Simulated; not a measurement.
The numbers below are computed, except where a source is named.
Task: These are the eigenvalues of the occupied orbitals of an atom or ion with whole-number occupations (eV). Level of theory: scalar-relativistic Kohn-Sham, PBE, spin-polarised, spherical densities, point nucleus (a radial shooting solver on a logarithmic mesh with Libxc functionals).

| orbital | eigenvalue |
|---|---|
| 1s up | -143000.7 |
| 1s down | -143000.7 |
| 2s up | -27635.50 |
| 2s down | -27635.49 |
| 2p up | -22150.37 |
| 2p down | -22150.36 |
| 3s up | -7161.451 |
| 3s down | -7161.171 |
| 3p up | -5669.728 |
| 3p down | -5669.428 |
| 3d up | -4552.770 |
| 3d down | -4552.532 |
| 4s up | -1913.846 |
| 4s down | -1913.664 |
| 4p up | -1429.104 |
| 4p down | -1428.954 |
| 4d up | -1003.540 |
| 4d down | -1003.370 |
| 4f up | -573.1876 |
| 4f down | -572.9179 |
| 5s up | -444.3802 |
| 5s down | -443.5549 |
| 5p up | -289.3497 |
| 5p down | -288.2964 |
| 5d up | -143.8329 |
| 5d down | -142.6143 |
| 6s up | -67.4122 |
| 6s down | -66.3246 |
| 6p up | -32.1253 |
| 6p down | -31.2517 |
| 5f up | -12.3232 |
| 5f down | -11.1237 |
| 7s up | -9.9373 |

Which element is it, and in what charge state? The configuration may be excited. Open shells, if any, are filled with parallel spins first.

Result: Z = 100, fermium, charge +1: Fm+ in [Rn] 5f12 7s1. The list shows which subshells hold electrons but not how many an open one holds; the 1s level, -5255.2 hartree, gives Z - s = 102.5 by -(Z - s)^2/2, which with screening and relativity narrows Z to a few neighbours, and the depths of the outer levels then fix element, charge and occupations together.

The calculation behind this took 0.53 s (wall time) on one thread (processor not recorded).
